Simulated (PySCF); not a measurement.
Constitutional and geometric isomers with formula C2H4BN. Isolated molecules, 0 K electronic values unless said otherwise. One relaxed conformer stands for each flexible species; it need not be the lowest. Strings in code marks are SMILES.

The four lowest singlet excitations (Tamm–Dancoff). These are TPSSh-D3(BJ)/def2-TZVP // CAM-B3LYP-D3(BJ)/def2-TZVP run with PySCF values and carry that method's errors. Excitations are Tamm–Dancoff values on a coarser integration grid. The basis has no diffuse functions, so Rydberg states are missing or too high.

| state | energy (eV) | wavelength (nm) | oscillator strength |
|---|---|---|---|
| S1 | 5.63 | 220 | 0.223 |
| S2 | 5.87 | 211 | 0.000 |
| S3 | 6.25 | 198 | 0.000 |
| S4 | 7.02 | 177 | 0.000 |

Identify which member gives these states.
A) `[H]/N=C\B=C`
B) `BC#CN`
C) `BNC#C`
D) `CB=C=N`

C, `BNC#C`
